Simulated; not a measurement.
Question: All-electron atom: the radon ion Rn2+ in [Xe] 4f14 5d10 6p6 (not the ground configuration). All-electron calculation, Dirac Kohn-Sham, BLYP, spin-unpolarised, spherical densities, finite nucleus; Fermi nuclear charge, rms radius 5.6915 fm. Program: a radial shooting solver on a logarithmic mesh with Libxc functionals.

Spin-orbit splittings of the eigenvalues, e(l+1/2) - e(l-1/2), with zeta = 2 splitting/(2l+1) and mean radii in bohr:

shell  occ.  splitting (eV)  zeta (eV)  <r> j=l-1/2  <r> j=l+1/2
2p        6            2751       1834      0.05102      0.06045
3p        6           622.2      414.8       0.1532       0.1703
3d       10           130.3      52.12       0.1475       0.1526
4p        6           156.4      104.3       0.3563       0.3915
4d       10               ?          ?       0.3924       0.4034
4f       14           7.044      2.013       0.4043       0.4101
5p        6           32.83      21.89       0.8105       0.8940
5d       10           4.489      1.796        1.050        1.083
6p        6           4.648      3.098        2.041        2.278

Estimate the 4d splitting.

Answer: 29.15 eV (zeta = 11.66 eV).

Cost: the calculation behind this took 0.25 s of wall time on one thread (processor not recorded).
